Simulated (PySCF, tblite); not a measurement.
Isomers of C5H11OS (doublet state). Level: GFN2-xTB in tblite, geometry and Hessian alike; calculated harmonic values, unscaled, isolated species. This tight-binding method is rough: wavenumbers can miss measured ones by several per cent, in bad cases by 10 to 20. Modes of hydrogen on sulfur can be 10 to 20 % off. One conformer each. Open shells enter through the occupations alone, without spin polarisation, and single modes of such species can be off by tens of per cent.

Electronic energies: B3LYP/pcH-1 single points on the GFN2-xTB geometries (PySCF, gas phase).

| SMILES | electronic energy, lowest = 0 (kcal/mol) |
| --- | --- |
| [CH2]SC(C)(C)OC | 5.8 |
| CC(C)([CH]S)CO | 0.0 |
| CCCO[C](C)S | 0.6 |
| COC[CH]CCS | 13.6 |
| CO[CH]CCCS | 8.0 |
| [CH2]OC(C)(C)SC | 7.7 |

How do GFN2-xTB zero-point energies change the relative energies?

```csv
SMILES,ZPE (kcal/mol),of it from modes above 1550 cm⁻¹,electronic (kcal/mol),"with ZPE, lowest = 0 (kcal/mol)",lowest mode (cm⁻¹),rings
CC(C)([CH]S)CO,92.2,47.3,0.0,0.0,45,0
CCCO[C](C)S,92.4,45.9,0.6,0.9,51,0
[CH2]SC(C)(C)OC,92.5,47.8,5.8,6.2,87,0
[CH2]OC(C)(C)SC,92.2,48.1,7.7,7.7,77,0
CO[CH]CCCS,92.0,46.1,8.0,7.8,40,0
COC[CH]CCS,91.3,45.6,13.6,12.7,20i,0
```

The zero-point energies span 1.2 kcal/mol, from `COC[CH]CCS` to `[CH2]SC(C)(C)OC`. Slightly imaginary modes are left out of the zero-point energy: `COC[CH]CCS` 20.0i cm⁻¹. The order is unchanged.

And how do the electronic energies of GFN2-xTB itself compare?

`CC(C)([CH]S)CO` 4.8; `CCCO[C](C)S` 0.0; `[CH2]SC(C)(C)OC` 7.6; `[CH2]OC(C)(C)SC` 11.7; `CO[CH]CCCS` 11.7; `COC[CH]CCS` 18.5 kcal/mol, lowest = 0. Against the energies above, taken from the same isomer `CC(C)([CH]S)CO`, the largest difference is 5.4 kcal/mol.

What do entropy and thermal enthalpy add at 298.15 K and 1 bar (rigid rotor, harmonic oscillator, one conformer each)?

| SMILES | point group | symmetry number | S (cal/(mol K)) | H − H(0) (kcal/mol) | ZPE + H − H(0) − TS (kcal/mol) |
| --- | --- | --- | --- | --- | --- |
| CC(C)([CH]S)CO | C1 | 1 | 97.2 | 6.83 | 70.0 |
| CCCO[C](C)S | C1 | 1 | 100.8 | 6.94 | 69.3 |
| [CH2]SC(C)(C)OC | C1 | 1 | 96.3 | 6.91 | 70.7 |
| [CH2]OC(C)(C)SC | C1 | 1 | 97.9 | 7.08 | 70.1 |
| CO[CH]CCCS | C1 | 1 | 102.2 | 6.96 | 68.5 |

S holds R ln(2S + 1) for the spin.

Not tabulated: `COC[CH]CCS` (lowest mode only 20i cm⁻¹).

Wall-clock times with 18 atoms in the input: PySCF (6 runs), 86 s to 1.8 min each. They ran on one thread of Arm Neoverse V1 or Arm Neoverse V2. The hosts were shared with other jobs.
